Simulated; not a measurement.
Harmonic frequencies (cm⁻¹) at PBE0-D4/def2-TZVP from the program: 66, 79, 130, 251, 393, 609, 719, 726, 946, 955, 956, 1070, 2247, 2255, 2255.

Each molecule was computed in one conformer, which needn't be the lowest.

Question: Which molecule is it?
A. `N[SiH]`
B. `S[Si]S`
C. `N[Si]Br`
D. `[SiH3]O[Si]Br`

Answer: D.

Wall times of runs on species here: PBE0-D4/def2-TZVP vibrational analysis (4 runs), 22 s to 2.3 min each. They ran on 2 to 4 threads of AMD EPYC 7R13 or Arm Neoverse V1 (where recorded). Some shared hosts; development build.
